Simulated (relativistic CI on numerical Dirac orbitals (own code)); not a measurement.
Method of calculation: Dirac-Coulomb-Breit CI, orbitals from a KLI potential per configuration, model QED (radiative potential, 1s self-energy scaled to tabulated hydrogen-like ionisation energies), unscaled Slater integrals (own radial code, finite nucleus).

Configuration list (outside the closed core [Ar] 3d10): 4s2.4p6.4d10.4f11, 4s2.4p6.4d9.4f12, 4s2.4p6.4d10.4f10.5s, 4s2.4p6.4d8.4f13, 4s2.4p6.4d10.4f9.5s2, 4s2.4p6.4d10.4f10.5p, 4s2.4p5.4d10.4f12, 4s2.4p6.4d10.4f9.5s.5p, 4s2.4p6.4d10.4f10.5d, 4s2.4p6.4d9.4f11.5s, 4s2.4p6.4d10.4f9.5p2, 4s2.4p6.4d9.4f10.5s2, 4s2.4p4.4d10.4f13, 4s.4p6.4d10.4f12, 4s2.4p5.4d9.4f13, 4s2.4p6.4d10.4f10.6s, 4p6.4d10.4f13, 4s.4p6.4d9.4f13, 4s.4p6.4d10.4f11.5s, 4s.4p5.4d10.4f13, 4p6.4d10.4f12.5s, 4p6.4d10.4f12.5p. Levels of other configurations are missing.

At this charge energies of transitions that change n are usually good to better than 1 %, and those within a shell (Δn = 0) to a few per cent.

Outline of the computed level scheme of Fm XLIV. Lowest level of each configuration: 4s2.4p6.4d10.4f11 4I°_15/2 at 0.000 eV; 4s2.4p6.4d10.4f10.5s 6I_17/2 at 320.185 eV.

LS names give the leading component of a level, which can be under half, so a name can repeat, a term be missing and a line seem to break the LS rules.

The run behind this took 11 s (wall time) on one thread (processor not recorded).
